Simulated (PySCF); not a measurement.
PySCF input file for C3H3Cl2F, SMILES F[C@@H]1CC1(Cl)Cl, PBE/def2-TZVP. Geometry optimised at B3LYP-D3(BJ)/def2-SVP. The structure was generated by enumeration; whether it is a known compound was not checked.

```python
import numpy as np
from pyscf import gto, scf, dft, lo
from pyscf.data import radii
from pyscf.prop.polarizability import rks as pol

mol = gto.M(
    atom='''
    F    -1.94478591   -0.52582484   -1.02324891
    C    -1.38169921    0.00200395    0.08760262
    C    -0.77367413    1.37595271   -0.00459291
    C     0.11045308    0.16284767    0.13138583
    Cl    1.04160783   -0.36347149   -1.26920327
    Cl    0.91730518   -0.11282433    1.68428625
    H    -1.88481684   -0.31208316    1.00817355
    H    -0.85859454    2.05150964    0.85025031
    H    -0.78551529    1.84520006   -0.99196748
    ''',
    basis='def2-TZVP',
    charge=0,
    spin=0,
    max_memory=1600,
    verbose=4,
)
mf = dft.RKS(mol, xc='pbe').density_fit(auxbasis='def2-universal-jkfit')
mf.grids.level = 3
mf.conv_tol = 1e-10
mf.max_cycle = 100
mf.kernel()
mf.analyze()

dm = mf.make_rdm1()
dma, dmb = (dm[0], dm[1]) if dm.ndim == 3 else (dm / 2, dm / 2)
S, Zs, sl = mol.intor('int1e_ovlp'), mol.atom_charges(), mol.aoslice_by_atom()[:, 2:]
def atom_sum(d, blocks=sl):
    return np.array([d[p0:p1].sum() for p0, p1 in blocks])
pop = {'Mulliken': (atom_sum(np.diag(dma @ S)), atom_sum(np.diag(dmb @ S)))}
for name, c in (('lowdin', lo.orth_ao(mol, 'lowdin', pre_orth_ao=None)), ('meta_lowdin', lo.orth_ao(mol, 'meta_lowdin'))):
    c = S @ c
    pop[name] = (atom_sum(np.diag(c.T @ dma @ c)), atom_sum(np.diag(c.T @ dmb @ c)))
orbo = mf.mo_coeff[:, mf.mo_occ > 0]
c = S @ lo.vec_lowdin(lo.iao.iao(mol, orbo), S)
ref = lo.iao.reference_mol(mol).aoslice_by_atom()[:, 2:]
pop['IAO'] = (atom_sum(np.diag(c.T @ dma @ c), ref), atom_sum(np.diag(c.T @ dmb @ c), ref))
for name, (a, b) in pop.items():
    print(name, 'charges', (Zs - a - b).round(4), 'spin', (a - b).round(4))
PS, RS = (dma + dmb) @ S, (dma - dmb) @ S
mayer = np.array([[(PS[a:b, c:d] * PS[c:d, a:b].T + RS[a:b, c:d] * RS[c:d, a:b].T).sum() for c, d in sl] for a, b in sl])
c = S @ lo.orth_ao(mol, 'lowdin', pre_orth_ao=None)
wa, wb = c.T @ dma @ c, c.T @ dmb @ c
wiberg = np.array([[2 * (wa[a:b, e:f]**2 + wb[a:b, e:f]**2).sum() for e, f in sl] for a, b in sl])
for i in range(mol.natm):
    for j in range(i):
        if max(mayer[i, j], wiberg[i, j]) > 0.1:
            print(f'bond order {mol.atom_symbol(j)}{j + 1}-{mol.atom_symbol(i)}{i + 1}: Mayer {mayer[i, j]:.3f}, Wiberg (Lowdin) {wiberg[i, j]:.3f}')
# multipoles about the centre of nuclear charge
Zn = np.array([gto.charge(mol.atom_pure_symbol(i)) for i in range(mol.natm)])
O = Zn @ mol.atom_coords() / Zn.sum()
R = mol.atom_coords() - O
with mol.with_common_orig(O):
    r, rr = mol.intor('int1e_r'), mol.intor('int1e_rr').reshape(3, 3, mol.nao, mol.nao)
dip = (Zs @ R - np.einsum('xij,ij->x', r, dma + dmb)) * 2.541746473
q2 = np.einsum('a,ax,ay->xy', Zs, R, R) - np.einsum('xyij,ij->xy', rr, dma + dmb)
quad = (1.5 * q2 - 0.5 * np.trace(q2) * np.eye(3)) * 1.3450342
print('dipole / D', dip.round(4), 'traceless quadrupole (Buckingham) / D A', quad.round(4))
# charges fitted to the electrostatic potential on shells of 1.4 to 2.0 van der Waals radii
rv = radii.VDW[Zn]
leb = dft.LebedevGrid.MakeAngularGrid(50)[:, :3]
pts = np.vstack([p for s in (1.4, 1.6, 1.8, 2.0) for i in range(mol.natm) for p in [mol.atom_coord(i) + s * rv[i] * leb]
                 for p in [p[(np.linalg.norm(p[:, None] - mol.atom_coords(), axis=2) >= s * rv - 1e-6).all(1)]]])
A = 1 / np.linalg.norm(pts[:, None] - mol.atom_coords(), axis=2)
V = A @ Zs - np.hstack([np.einsum('gij,ij->g', mol.intor('int1e_grids', grids=p), dma + dmb) for p in np.array_split(pts, 40)])
n = mol.natm
esp = np.linalg.solve(np.block([[A.T @ A, np.ones((n, 1))], [np.ones((1, n)), np.zeros((1, 1))]]), np.r_[A.T @ V, mol.charge])[:n]
print('ESP charges', esp.round(4))
p = pol.Polarizability(mf)
p.max_cycle_cphf = 60
try:
    alpha = p.polarizability()
except RuntimeError as err:
    print('polarisability failed:', err)
```

Log of the run:

```
PySCF version 2.14.0

[INPUT] verbose = 4
[INPUT] num. atoms = 9
[INPUT] num. electrons = 64
[INPUT] charge = 0
[INPUT] spin (= nelec alpha-beta = 2S) = 0
[INPUT] symmetry False subgroup None
[INPUT] Mole.unit = angstrom
[INPUT] Symbol           X                Y                Z      unit          X                Y                Z       unit  Magmom
[INPUT]  1 F     -1.944785910000  -0.525824840000  -1.023248910000 AA   -3.675112740813  -0.993664937093  -1.933660197160 Bohr   0.0
[INPUT]  2 C     -1.381699210000   0.002003950000   0.087602620000 AA   -2.611033093428   0.003786916667   0.165544959594 Bohr   0.0
[INPUT]  3 C     -0.773674130000   1.375952710000  -0.004592910000 AA   -1.462032215361   2.600173782253  -0.008679342015 Bohr   0.0
[INPUT]  4 C      0.110453080000   0.162847670000   0.131385830000 AA    0.208726070815   0.307737496324   0.248283235349 Bohr   0.0
[INPUT]  5 Cl     1.041607830000  -0.363471490000  -1.269203270000 AA    1.968353527903  -0.686861570188  -2.398446576702 Bohr   0.0
[INPUT]  6 Cl     0.917305180000  -0.112824330000   1.684286250000 AA    1.733455562845  -0.213207083888   3.182839727871 Bohr   0.0
[INPUT]  7 H     -1.884816840000  -0.312083160000   1.008173550000 AA   -3.561787622568  -0.589751700489   1.905171895531 Bohr   0.0
[INPUT]  8 H     -0.858594540000   2.051509640000   0.850250310000 AA   -1.622508532647   3.876791361505   1.606740223227 Bohr   0.0
[INPUT]  9 H     -0.785515290000   1.845200060000  -0.991967480000 AA   -1.484408764758   3.486922758431  -1.874546861675 Bohr   0.0

nuclear repulsion = 359.339745798408
number of shells = 82
number of NR pGTOs = 334
number of NR cGTOs = 216
basis = def2-TZVP
ecp = {}


[settings echo left out]
init E= -1136.49539988012
  HOMO = -0.284302550259866  LUMO = -0.0673050889833113  gap/eV = 5.90480
cycle= 1 E= -1135.76465032731  delta_E= 0.731  |g|= 0.534  |ddm|= 2.58
  HOMO = -0.219355808176622  LUMO = -0.0493808371561262  gap/eV = 4.62525
cycle= 2 E= -1135.64502035539  delta_E= 0.12  |g|= 0.998  |ddm|= 1.63
  HOMO = -0.232318934799145  LUMO = -0.0333477398237924  gap/eV = 5.41428
cycle= 3 E= -1135.81093712096  delta_E= -0.166  |g|= 0.149  |ddm|= 1.18
  HOMO = -0.249409005295065  LUMO = -0.0502427618523365  gap/eV = 5.41959
cycle= 4 E= -1135.81507835028  delta_E= -0.00414  |g|= 0.0655  |ddm|= 0.194
  HOMO = -0.246867230687788  LUMO = -0.0475833360278114  gap/eV = 5.42279
cycle= 5 E= -1135.81601289319  delta_E= -0.000935  |g|= 0.0214  |ddm|= 0.0669
  HOMO = -0.246301108288629  LUMO = -0.0469117550263936  gap/eV = 5.42566
cycle= 6 E= -1135.81611211064  delta_E= -9.92e-05  |g|= 0.00383  |ddm|= 0.022
  HOMO = -0.246114377010442  LUMO = -0.0466431672639642  gap/eV = 5.42789
cycle= 7 E= -1135.8161139118  delta_E= -1.8e-06  |g|= 0.00237  |ddm|= 0.00506
  HOMO = -0.246215226807  LUMO = -0.0467938372813982  gap/eV = 5.42653
cycle= 8 E= -1135.8161150738  delta_E= -1.16e-06  |g|= 0.000301  |ddm|= 0.00254
  HOMO = -0.246203031320398  LUMO = -0.04677686215311  gap/eV = 5.42666
cycle= 9 E= -1135.81611509434  delta_E= -2.05e-08  |g|= 7.51e-05  |ddm|= 0.000453
  HOMO = -0.246200857388958  LUMO = -0.0467752735454066  gap/eV = 5.42665
cycle= 10 E= -1135.8161150956  delta_E= -1.26e-09  |g|= 1.9e-05  |ddm|= 0.000133
  HOMO = -0.246202133248071  LUMO = -0.0467762976404519  gap/eV = 5.42665
cycle= 11 E= -1135.81611509566  delta_E= -5.57e-11  |g|= 1.3e-05  |ddm|= 4.21e-05
  HOMO = -0.246201766697775  LUMO = -0.0467761239018765  gap/eV = 5.42665
cycle= 12 E= -1135.8161150957  delta_E= -3.77e-11  |g|= 1.31e-06  |ddm|= 1.76e-05
  HOMO = -0.246201785161349  LUMO = -0.04677611542505  gap/eV = 5.42665
Extra cycle  E= -1135.8161150957  delta_E= -5e-12  |g|= 1.85e-06  |ddm|= 4.08e-06
converged SCF energy = -1135.8161150957
**** SCF Summaries ****
Total Energy =                       -1135.816115095701662
Nuclear Repulsion Energy =             359.339745798408387
One-electron Energy =                -2280.998988753633057
Two-electron Energy =                  785.843127859523065
Two-electron Coulomb Energy =          869.584385973542226
DFT Exchange-Correlation Energy =      -83.741258114019203
HOMO-LUMO gap [eV] =                     5.426648881491473
**** MO energy ****
MO #1   energy= -100.675540920223  occ= 2
MO #2   energy= -100.674246303426  occ= 2
MO #3   energy= -24.2736947800824  occ= 2
MO #4   energy= -10.0170434563341  occ= 2
MO #5   energy= -9.99479014481443  occ= 2
MO #6   energy= -9.92460246861952  occ= 2
MO #7   energy= -9.18916029958294  occ= 2
MO #8   energy= -9.1877788138287   occ= 2
MO #9   energy= -7.013330786278    occ= 2
MO #10  energy= -7.01215868091604  occ= 2
MO #11  energy= -7.00211804320784  occ= 2
MO #12  energy= -7.00162704677425  occ= 2
MO #13  energy= -7.00060039698743  occ= 2
MO #14  energy= -7.00017427251156  occ= 2
MO #15  energy= -1.13214077228468  occ= 2
MO #16  energy= -0.867214070503863 occ= 2
MO #17  energy= -0.76467363583264  occ= 2
MO #18  energy= -0.762990206973573 occ= 2
[...]
pop of  1 C 3py           0.00524
pop of  1 C 3pz           0.00823
pop of  1 C 4px           0.00047
pop of  1 C 4py           0.00022
pop of  1 C 4pz           0.00058
pop of  1 C 3dxy          0.00285
pop of  1 C 3dyz          0.00178
pop of  1 C 3dz^2         0.00478
pop of  1 C 3dxz          0.00188
pop of  1 C 3dx2-y2       0.00250
pop of  1 C 4dxy          0.00018
pop of  1 C 4dyz          0.00033
pop of  1 C 4dz^2         0.00017
pop of  1 C 4dxz          0.00062
pop of  1 C 4dx2-y2       0.00014
pop of  1 C 4f-3          0.00041
pop of  1 C 4f-2          0.00041
pop of  1 C 4f-1          0.00052
pop of  1 C 4f+0          0.00020
pop of  1 C 4f+1          0.00090
pop of  1 C 4f+2          0.00021
pop of  1 C 4f+3          0.00023
pop of  2 C 1s            1.99985
pop of  2 C 2s            1.01555
pop of  2 C 3s            0.00280
pop of  2 C 4s            0.00147
pop of  2 C 5s            0.00013
pop of  2 C 2px           1.09296
pop of  2 C 2py           0.96617
pop of  2 C 2pz           1.15703
pop of  2 C 3px           0.00228
pop of  2 C 3py           0.00545
pop of  2 C 3pz           0.00353
pop of  2 C 4px           0.00041
pop of  2 C 4py           0.00045
pop of  2 C 4pz           0.00050
pop of  2 C 3dxy          0.00123
pop of  2 C 3dyz          0.00059
pop of  2 C 3dz^2         0.00298
pop of  2 C 3dxz          0.00047
pop of  2 C 3dx2-y2       0.00251
pop of  2 C 4dxy          0.00021
pop of  2 C 4dyz          0.00058
pop of  2 C 4dz^2         0.00028
pop of  2 C 4dxz          0.00028
pop of  2 C 4dx2-y2       0.00015
pop of  2 C 4f-3          0.00038
pop of  2 C 4f-2          0.00008
pop of  2 C 4f-1          0.00143
pop of  2 C 4f+0          0.00013
pop of  2 C 4f+1          0.00005
pop of  2 C 4f+2          0.00048
pop of  2 C 4f+3          0.00011
pop of  3 C 1s            1.99987
pop of  3 C 2s            1.01225
pop of  3 C 3s            0.00447
pop of  3 C 4s            0.00155
pop of  3 C 5s            0.00012
pop of  3 C 2px           0.94058
pop of  3 C 2py           1.13343
pop of  3 C 2pz           0.86023
pop of  3 C 3px           0.00423
pop of  3 C 3py           0.00243
pop of  3 C 3pz           0.00481
pop of  3 C 4px           0.00095
pop of  3 C 4py           0.00037
pop of  3 C 4pz           0.00121
pop of  3 C 3dxy          0.00277
pop of  3 C 3dyz          0.00263
pop of  3 C 3dz^2         0.00495
pop of  3 C 3dxz          0.00237
pop of  3 C 3dx2-y2       0.00256
pop of  3 C 4dxy          0.00021
pop of  3 C 4dyz          0.00010
pop of  3 C 4dz^2         0.00014
pop of  3 C 4dxz          0.00031
pop of  3 C 4dx2-y2       0.00025
pop of  3 C 4f-3          0.00056
pop of  3 C 4f-2          0.00036
pop of  3 C 4f-1          0.00047
pop of  3 C 4f+0          0.00027
pop of  3 C 4f+1          0.00146
pop of  3 C 4f+2          0.00030
pop of  3 C 4f+3          0.00036
pop of  4 Cl 1s           1.99999
pop of  4 Cl 2s           1.99963
pop of  4 Cl 3s           1.87848
pop of  4 Cl 4s           0.00305
pop of  4 Cl 5s           0.00022
pop of  4 Cl 2px          1.99989
pop of  4 Cl 2py          1.99990
pop of  4 Cl 2pz          1.99987
pop of  4 Cl 3px          1.74901
pop of  4 Cl 3py          1.89969
pop of  4 Cl 3pz          1.48264
pop of  4 Cl 4px          0.00303
pop of  4 Cl 4py          0.00226
pop of  4 Cl 4pz          0.00405
pop of  4 Cl 5px          0.00024
pop of  4 Cl 5py          0.00016
pop of  4 Cl 5pz          0.00031
pop of  4 Cl 6px          0.00014
pop of  4 Cl 6py          0.00011
pop of  4 Cl 6pz          0.00009
pop of  4 Cl 3dxy         0.00191
pop of  4 Cl 3dyz         0.00326
pop of  4 Cl 3dz^2        0.00361
pop of  4 Cl 3dxz         0.00570
pop of  4 Cl 3dx2-y2      0.00177
pop of  4 Cl 4dxy         0.00011
pop of  4 Cl 4dyz         0.00011
pop of  4 Cl 4dz^2        0.00037
pop of  4 Cl 4dxz         0.00009
pop of  4 Cl 4dx2-y2      0.00013
pop of  4 Cl 4f-3         0.00006
pop of  4 Cl 4f-2         0.00022
pop of  4 Cl 4f-1         0.00017
pop of  4 Cl 4f+0         0.00018
pop of  4 Cl 4f+1         0.00031
pop of  4 Cl 4f+2         0.00018
pop of  4 Cl 4f+3         0.00005
pop of  5 Cl 1s           1.99999
pop of  5 Cl 2s           1.99963
pop of  5 Cl 3s           1.88177
pop of  5 Cl 4s           0.00292
pop of  5 Cl 5s           0.00022
pop of  5 Cl 2px          1.99989
pop of  5 Cl 2py          1.99990
pop of  5 Cl 2pz          1.99986
pop of  5 Cl 3px          1.80908
pop of  5 Cl 3py          1.95082
pop of  5 Cl 3pz          1.38871
pop of  5 Cl 4px          0.00242
pop of  5 Cl 4py          0.00197
pop of  5 Cl 4pz          0.00415
pop of  5 Cl 5px          0.00020
pop of  5 Cl 5py          0.00014
pop of  5 Cl 5pz          0.00034
pop of  5 Cl 6px          0.00012
pop of  5 Cl 6py          0.00012
pop of  5 Cl 6pz          0.00008
pop of  5 Cl 3dxy         0.00125
pop of  5 Cl 3dyz         0.00293
pop of  5 Cl 3dz^2        0.00502
pop of  5 Cl 3dxz         0.00543
pop of  5 Cl 3dx2-y2      0.00128
pop of  5 Cl 4dxy         0.00008
pop of  5 Cl 4dyz         0.00015
pop of  5 Cl 4dz^2        0.00030
pop of  5 Cl 4dxz         0.00014
pop of  5 Cl 4dx2-y2      0.00010
pop of  5 Cl 4f-3         0.00003
pop of  5 Cl 4f-2         0.00014
pop of  5 Cl 4f-1         0.00015
pop of  5 Cl 4f+0         0.00027
pop of  5 Cl 4f+1         0.00036
pop of  5 Cl 4f+2         0.00015
pop of  5 Cl 4f+3         0.00003
pop of  6 H 1s            0.85516
pop of  6 H 2s            0.00590
pop of  6 H 3s            0.00337
pop of  6 H 2px           0.00050
pop of  6 H 2py           0.00035
pop of  6 H 2pz           0.00063
pop of  7 H 1s            0.84194
pop of  7 H 2s            0.00513
pop of  7 H 3s            0.00295
pop of  7 H 2px           0.00014
pop of  7 H 2py           0.00040
pop of  7 H 2pz           0.00044
pop of  8 H 1s            0.83575
pop of  8 H 2s            0.00555
pop of  8 H 3s            0.00308
pop of  8 H 2px           0.00014
pop of  8 H 2py           0.00031
pop of  8 H 2pz           0.00052
 [note: PySCF takes these on meta-Lowdin orbitals]
 ** Mulliken atomic charges  **
charge of    0F =     -0.26055
charge of    1C =      0.17100
charge of    2C =     -0.26053
charge of    3C =      0.01342
charge of    4Cl =     -0.04097
charge of    5Cl =     -0.06012
charge of    6H =      0.13410
charge of    7H =      0.14901
charge of    8H =      0.15464
Dipole moment(X, Y, Z, Debye): -1.00863,  1.44477,  0.82553
Mulliken charges [-0.1626  0.0333 -0.2627  0.164  -0.0762 -0.0959  0.1162  0.1375  0.1465] spin [0. 0. 0. 0. 0. 0. 0. 0. 0.]
lowdin charges [ 0.1776 -0.3542 -0.2128 -0.7888  0.3815  0.3616  0.1392  0.1447  0.1512] spin [0. 0. 0. 0. 0. 0. 0. 0. 0.]
meta_lowdin charges [-0.2605  0.171  -0.2605  0.0134 -0.041  -0.0601  0.1341  0.149   0.1546] spin [0. 0. 0. 0. 0. 0. 0. 0. 0.]
IAO charges [-0.2719  0.1526 -0.3193 -0.03   -0.0193 -0.0401  0.1636  0.1791  0.1853] spin [0. 0. 0. 0. 0. 0. 0. 0. 0.]
bond order F1-C2: Mayer 1.129, Wiberg (Lowdin) 1.736
bond order C2-C3: Mayer 0.949, Wiberg (Lowdin) 1.248
bond order C2-C4: Mayer 0.912, Wiberg (Lowdin) 1.217
bond order C3-C4: Mayer 0.964, Wiberg (Lowdin) 1.255
bond order C2-Cl5: Mayer 0.025, Wiberg (Lowdin) 0.129
bond order C3-Cl5: Mayer 0.038, Wiberg (Lowdin) 0.130
bond order C4-Cl5: Mayer 1.115, Wiberg (Lowdin) 1.662
bond order C2-Cl6: Mayer 0.052, Wiberg (Lowdin) 0.132
bond order C3-Cl6: Mayer 0.033, Wiberg (Lowdin) 0.131
bond order C4-Cl6: Mayer 1.061, Wiberg (Lowdin) 1.638
bond order Cl5-Cl6: Mayer 0.041, Wiberg (Lowdin) 0.112
bond order C2-H7: Mayer 0.963, Wiberg (Lowdin) 0.844
bond order C3-H8: Mayer 0.917, Wiberg (Lowdin) 0.856
bond order C3-H9: Mayer 0.928, Wiberg (Lowdin) 0.847
dipole / D [-1.0086  1.4448  0.8255] traceless quadrupole (Buckingham) / D A [[-1.9069 -2.2638 -4.0762]
 [-2.2638  2.2748 -1.0864]
 [-4.0762 -1.0864 -0.368 ]]
ESP charges [-0.152   0.0986 -0.3224 -0.0281 -0.0285 -0.0615  0.1305  0.1669  0.1964]
Isotropic polarizability 59.7552621007
Polarizability anisotropy 13.1206362585
 [note: in bohr^3; PySCF takes this from the diagonal elements only. The tensor is not diagonal in these axes (xy = -4.87, xz = 1.00, yz = 1.47), so the rotation-invariant anisotropy is larger]
```

The calculation finished and met its thresholds.

Cost: very roughly 2.7 core-minutes.
